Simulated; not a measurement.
A set of 12 reactions (ligand exchange), with CCSD(T)/CBS values in kJ/mol:

```csv
reaction,ΔE
`C[SiH](C)[SiH3]` + CH₃OH → `CO[SiH](C)[SiH3]` + CH₄,-96.0
`C[O][Ga]([OH])[F]` + HBr → `[OH][Ga]([F])[Br]` + CH₃OH,-71.3
`C[SiH](C)[SiH3]` + HI → `C[SiH]([SiH3])I` + CH₄,-107.0
`[OH][W]([OH])([F])([F])=[S]` + HCl → `[OH][W]([F])([F])(=[S])[Cl]` + H₂O,41.8
`BN(B)[SiH2]C` + `BNC` → `BN(C)[SiH2]C` + `BNB`,-7.8
`ClC(Cl)[CH2][GaH2]` + `O[Si](O)(O)O` → `O[Si](O)(O)[O][GaH2]` + `CC(Cl)Cl`,-102.4
`C[O][Hf]1234([OH])([N](C)C)[C@H]5[C@@H]1[C@@H]2[C@@H]3[C@H]54` + H–F → `C[O][Hf]1234([F])([N](C)C)[C@H]5[C@@H]1[C@@H]2[C@@H]3[C@H]54` + H₂O,-62.7
`CO[SiH2]Br` + `[OH][GeH3]` → `CO[SiH2][O][GeH3]` + HBr,-17.4
`ClC(Cl)[CH2][GaH2]` + CH₃NH₂ → `C[NH][GaH2]` + `CC(Cl)Cl`,-64.8
`C[SiH](C)[SiH3]` + `[OH][Al]([OH])[O][SiH3]` → `[OH][Al]([O][SiH3])[O][SiH3]` + `C[SiH2]C`,-108.4
`C[SiH](C)[SiH3]` + H–F → `C[SiH](F)[SiH3]` + CH₄,-135.1
`C[SiH](C)[SiH3]` + `C=N` → `C=N[SiH](C)[SiH3]` + CH₄,-42.2
```

Calculated with an electronic-structure code (gas phase, PBE0-D4/def2-TZVP geometries, no zero-point term in ΔE). CCSD(T)/CBS adds triple-zeta CCSD(T) − MP2 to the extrapolated MP2 energy (def2 sets, frozen cores). This one scheme is used for every species. Functionals use def2-TZVPP. B3LYP here is the variant with VWN-RPA as its local correlation; programs differ in this. def2 core potentials past Kr. For Br, Ga, Ge, Hf, I, W outer-core shells are correlated without core-valence functions, which leaves a few kJ/mol of doubt a bond. Scalar relativity is left out up to krypton. Each species was taken in one conformer, which may not be the lowest. Close contacts that the SMILES don't draw, and that count in the energies: Ga···Cl 2.80 Å in `ClC(Cl)[CH2][GaH2]`; Ga···O 2.20 Å in `O[Si](O)(O)[O][GaH2]`; H···Hf 2.67 Å in `C[O][Hf]1234([F])([N](C)C)[C@H]5[C@@H]1[C@@H]2[C@@H]3[C@H]54`.

Question: Give the mean, mean absolute and largest difference (level minus CCSD(T)/CBS, kJ/mol) for: r2SCAN-D4, PBE0-D4, B3LYP-D4, B2PLYP, PBE, PBE0, B3LYP, SCS-MP2/def2-TZVPP, CCSD/def2-TZVPP, CCSD(T)/def2-TZVPP, MP2/def2-QZVPP, SCS-MP2/def2-QZVPP, MP2/CBS(def2), CCSD/CBS(def2). (Best estimate.)

Answer: the program gave:
```
             level  mean  mean absolute  largest
         r2SCAN-D4  -0.2            4.3     13.4
           PBE0-D4   3.8            5.6     17.5
          B3LYP-D4  -1.1            4.0     12.6
            B2PLYP  -3.2            4.8    -11.9
               PBE   4.9            6.9     25.3
              PBE0   3.2            5.7     15.4
             B3LYP  -2.2            6.2    -16.6
SCS-MP2/def2-TZVPP  -3.8            4.9    -13.1
   CCSD/def2-TZVPP   0.0            4.9     15.4
CCSD(T)/def2-TZVPP   0.5            2.9      9.3
    MP2/def2-QZVPP  -3.0            3.9    -17.9
SCS-MP2/def2-QZVPP  -4.3            4.8    -13.4
     MP2/CBS(def2)  -2.9            4.7    -19.9
    CCSD/CBS(def2)  -0.5            2.2      9.1
```

The largest T1 diagnostic in the set is 0.022, for `[OH][W]([F])([F])(=[S])[Cl]` (customary mark 0.02).

CCSD(T)/CBS is a level of theory with its own doubt, and the functionals carry their triple-zeta basis error, so these figures describe this set and don't rank the functionals.

Wall times of runs on species here (2 to 27 atoms): PBE0-D4/def2-TZVPP single point (35 runs), 0.15 to 14 s each on 2 to 11 threads, plus one NVIDIA H100 GPU for 5 of the runs; r2SCAN-D4/def2-TZVPP single point (35 runs), 0.45 to 15 s each on 2 to 11 threads, plus one NVIDIA H100 GPU for 5 of the runs; CCSD(T)/def2-QZVPP single point (11 runs), 0.75 to 87 s each on 2 to 4 threads, plus one NVIDIA H100 GPU for 2 of the runs; MP2/def2-QZVPP single point (23 runs), 4.6 to 60 s each on 2 to 11 threads, plus one NVIDIA H100 GPU for 5 of the runs; CCSD(T)/def2-TZVPP single point (35 runs), 0.25 s to 22 min each on 2 to 11 threads, plus one NVIDIA H100 GPU for 7 of the runs; PBE0-D4/def2-TZVP vibrational analysis (28 runs), 0.8 s to 5.5 min each on 2 to 8 threads, plus one NVIDIA H100 GPU for one of the runs. They ran on various AMD EPYC, Arm Neoverse and Intel Xeon processors (where recorded). Some hosts and some GPUs were shared with other jobs. The program was a development build.
